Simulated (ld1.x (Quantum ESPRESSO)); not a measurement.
# What one change does to a pseudopotential (protactinium, TM)

```
Element                 : protactinium (Pa)
Generator               : ld1.x (Quantum ESPRESSO) 7.5
Type                    : norm-conserving Troullier–Martins (Kleinman–Bylander form)
Functional              : PBEsol
Relativity              : fully relativistic
Frozen core             : [Rn]
Valence charge          : 5
Reference configuration : 5f2 6d1 7s2 7p0
Partial waves           : 7p (bound, empty): rc 4.20 bohr; 6d (bound): rc 3.50 bohr; 5f (bound): rc 1.95 bohr; 7s (bound): rc 2.70 bohr
Local potential         : the s channel
Core correction         : none
```

Open shells are filled in proportion to 2j + 1 (rel_dist='average').

All-electron outer shells of the reference configuration (PBEsol, scalar-relativistic, ld1.x):

```tsv
shell	level (eV)	outermost node (bohr)	outermost maximum (bohr)
6s	-45.73	0.80	1.39
6p	-22.42	0.91	1.65
7s	-4.19	1.79	3.54
6d	-2.39	1.10	2.46
5f	-2.37	0.45	1.11
7p	-1.14	2.27	4.96
```

Change: wave 7s (bound): rc 2.70 bohr becomes 7s (bound): rc 2.62 bohr.

Cutoffs: the cutoffs (Ry, on a coarse ladder) from which the occupation-weighted sum of valence levels, in a spherical-Bessel basis at the reference potential, stays within 10 and 1 mRy of its value at 400 Ry; they do not see the model core or the augmentation charge, which bear on the density cutoff. Errors are all-electron minus pseudo energies relative to the spin-unpolarised reference configuration.

Task: What does the change do?

Result: The potential gets neither clearly harder nor softer (70 Ry and 80 Ry → 70 Ry and 80 Ry); the f channel sets the loose cutoff, while the largest relative change is in s, which becomes harder; of the 7 tests that both files solve, the error grows in 4 and shrinks in 0 by more than 15 % and 0.3 meV (median size 88.2 → 123.6 meV); neither file shows a bound ghost at the reference potential, the only one tested. That the errors move this way runs against the usual rule that smaller radii transfer better.

| quantity | base | changed |
| --- | --- | --- |
| cutoff, loose | 70 Ry | 70 Ry |
| cutoff, tight | 80 Ry | 80 Ry |
| loose cutoff by channel (10 mRy a level) | d 8 Ry, f 70 Ry, s 8 Ry | d 8 Ry, f 70 Ry, s 10 Ry |
| bound ghosts | none | none |
| error for 5f2 6d1 7s1 7p0, meV [ΔE 6.64 eV] | -1.4 | +1.6 |
| error for 5f2 6d1 7s0 7p0, meV [ΔE 18.45 eV] | +42 | +51 |
| error for 5f2 6d0 7s0 7p0, meV [ΔE 36.27 eV] | +335 | +335 |
| error for 5f1 6d0 7s0 7p0, meV [ΔE 67.09 eV] | -650 | -709 |
| error for 5f1 6d1 7s2 7p0, meV [ΔE 7.16 eV] | +504 | +936 |
| error for 5f2 6d0 7s2 7p0, meV [ΔE 5.42 eV] | +88 | +124 |
| error for 5f2 6d1 7s0 7p1, meV [ΔE 10.46 eV] | +4.6 | +11 |
| s: phases at 4.57 bohr within 0.05 rad from the reference energy up to (Ry; the scan ends near 5) | 0.2 | 0.1 |
| p1/2: phases at 4.57 bohr within 0.05 rad from the reference energy up to (Ry; the scan ends near 5) | 1.5 | 1.6 |
| p3/2: phases at 4.57 bohr within 0.05 rad from the reference energy up to (Ry; the scan ends near 5) | 0.9 | 1.0 |
| d3/2: phases at 4.57 bohr within 0.05 rad from the reference energy up to (Ry; the scan ends near 5) | 0.7 | 0.7 |
| d5/2: phases at 4.57 bohr within 0.05 rad from the reference energy up to (Ry; the scan ends near 5) | 0.8 | 0.8 |
| f5/2: phases at 4.57 bohr within 0.05 rad from the reference energy up to (Ry; the scan ends near 5) | 0.3 | 0.3 |
| f7/2: phases at 4.57 bohr within 0.05 rad from the reference energy up to (Ry; the scan ends near 5) | 0.3 | 0.3 |

Base: These tests converged, but a pseudo level misses the all-electron one widely, so the file describes the atom poorly there or has found another state: 5f1 6d0 7s0 7p0: empty 7s by 5.9 eV (a node warning on the way). Changed file: These tests converged, but a pseudo level misses the all-electron one widely, so the file describes the atom poorly there or has found another state: 5f1 6d0 7s0 7p0: empty 7s by 8.1 eV (a node warning on the way); 5f1 6d1 7s2 7p0: 5f by 2.5 eV.

Timing: of two timed runs behind this, the shorter needed 4.6 s of wall time and the longer 4.8 s, on one thread (processor not recorded).
